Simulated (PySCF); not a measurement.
Task: Write Cartesian coordinates for `CO[SiH2]CC#N` as optimised with PBE0-D3(BJ)/def2-SVP.

Result: 
```
atom  x, y, z in Å
C1     2.5319   -0.2615   -0.1456
O2     1.2479    0.3002   -0.1319
Si3   -0.1800   -0.5436   -0.1332
C4    -1.4976    0.8145   -0.1356
C5    -2.8403    0.2746   -0.1199
N6    -3.8994   -0.1941   -0.1082
H7     3.2718    0.5526   -0.1510
H8     2.7193   -0.8864    0.7464
H9     2.7020   -0.8829   -1.0433
H10   -0.3228   -1.3910    1.0879
H11   -0.3166   -1.3929   -1.3536
H12   -1.3382    1.4572    0.7455
H13   -1.3538    1.4420   -1.0301
```

Any rigid rotation of these coordinates is as good. Atoms count from 1 in this order. The 6 heavy atoms lie in one plane (0.005 Å rms). Si3 (oxygen-bound silicon) is distorted tetrahedral (angles from 103.6° to 111.7°).

Bonds between heavy atoms (Å): C1–O2 1.401, O2–Si3 1.659, Si3–C4 1.892, C4–C5 1.447, C5≡N6 1.158.

The calculation used PBE0-D3(BJ)/def2-SVP geometry optimisation, gas phase (PySCF 2.14.0).

Point group: Cs (every atom within 0.08 Å of its image). No PBE0-D3(BJ)/def2-SVP frequencies stand behind this structure, so it isn't proved a minimum. One conformer, not necessarily the lowest (C1–O2–Si3–C4 -179°, O2–Si3–C4–C5 -179°).

The PBE0-D3(BJ)/def2-SVP geometry optimisation behind this (13 atoms in its input) needed 40 s of wall time on one thread of Arm Neoverse N1, with a peak memory of 0.51 GiB. The host was shared with other jobs.
